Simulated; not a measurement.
The vanadium ion V2+, configuration [Ar] 3d3 (the NIST ground configuration). Method: scalar-relativistic Kohn-Sham, exchange-only B88, spin-polarised, spherical densities, finite nucleus; open shells are filled with parallel spins first; Fermi nuclear charge, rms radius 3.6002 fm; computed with a radial shooting solver on a logarithmic mesh with Libxc functionals.

Local quantities along the radius. ELF = 1/(1 + alpha^2) is the electron localisation function; alpha = (tau - tau_W)/tau_unif compares the Pauli kinetic energy density with that of the uniform gas (summed over spins); 4 pi r^2 rho is in e/bohr; s = |grad rho|/(2 (3 pi^2)^(1/3) rho^(4/3)) is the reduced gradient. tau is taken from the large components.

r (bohr)	ELF	alpha	4 pi r^2 rho	s
0.003263	1.000	0.01517	1.022	0.4497
0.004249	1.000	0.01587	1.643	0.4407
0.005533	1.000	0.01699	2.606	0.4371
0.007205	1.000	0.01871	4.060	0.4389
0.009382	1.000	0.02134	6.182	0.4461
0.01222	0.999	0.02545	9.134	0.4596
0.01591	0.999	0.03211	12.98	0.4808
0.02071	0.998	0.04357	17.54	0.5118
0.02697	0.996	0.06485	22.22	0.5557
0.03512	0.988	0.1083	25.95	0.6161
0.04573	0.959	0.2072	27.45	0.6942
0.05955	0.832	0.4500	26.06	0.7749
0.07754	0.502	0.9965	22.84	0.7881
0.101	0.277	1.617	20.76	0.6073
0.1315	0.359	1.338	22.61	0.3500
0.1712	0.653	0.7293	27.42	0.3050
0.2229	0.822	0.4647	29.64	0.4294
0.2903	0.815	0.4765	24.58	0.6454
0.3779	0.475	1.052	15.11	0.8880
0.4921	0.139	2.492	9.383	0.6375
0.6408	0.419	1.177	10.19	0.2170
0.8344	0.787	0.5203	11.76	0.3651
1.087	0.800	0.5003	9.355	0.6336
1.415	0.627	0.7713	4.971	1.000
1.842	0.291	1.560	1.873	1.548
2.399	0.084	3.295	0.5529	2.386
3.124	0.021	6.873	0.1333	3.979
4.067	0.003	17.92	0.02250	8.126
5.296	0.000	73.14	0.002037	21.46

On this mesh the ELF has minima near r = 0.10, 0.49 bohr, which separate the shells, and maxima near 0.25 (0.84), 0.95 (0.82).

The run behind this needed 0.22 s on one thread of Arm Neoverse N1. The host was shared with other jobs, which can slow a run.
